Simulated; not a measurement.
Values are calculated unless marked as measured or tabulated.
Exchange energies: the exact (Fock) value of the Kohn-Sham orbitals and density-functional approximations, as 100 (|E| - |E exact|)/|E exact|, negative where the magnitude is too small. Species: Ni26+ [He]; Sr [Kr] 5s2; Cm3+ [Rn] 5f7; Ba [Xe] 6s2. Level of theory: non-relativistic Kohn-Sham, PBE, spin-polarised, spherical densities, point nucleus (a radial shooting solver on a logarithmic mesh with Libxc functionals). Every spin shell is full or empty, so the densities are truly spherical. Functionals are evaluated on that one density, not self-consistently.

functional          Ni26+        Sr      Cm3+        Ba
exact (hartree)  -17.2652  -101.876  -461.935  -189.055
LDA                -14.20     -5.43     -3.51     -4.65
B88                 -0.82     +0.06     +0.05     +0.02
PBE                 -2.04     -0.41     -0.34     -0.42
PBEsol              -6.29     -2.48     -1.68     -2.18
OPTX                -0.57     +0.92     +2.10     +1.33
AM05               -10.99     -5.01     -3.34     -4.35
B86b                -1.09     +0.06     -0.02     -0.01
SCAN                +0.03     +0.23     0.00     +0.13
r2SCAN              +0.03     -0.05     -0.23     -0.14
Tao-Mo              +0.04     -0.69     -0.84     -0.83

Cost: 4 timed runs behind this took 0.09 to 0.47 s of wall time each, on one thread (processor not recorded).
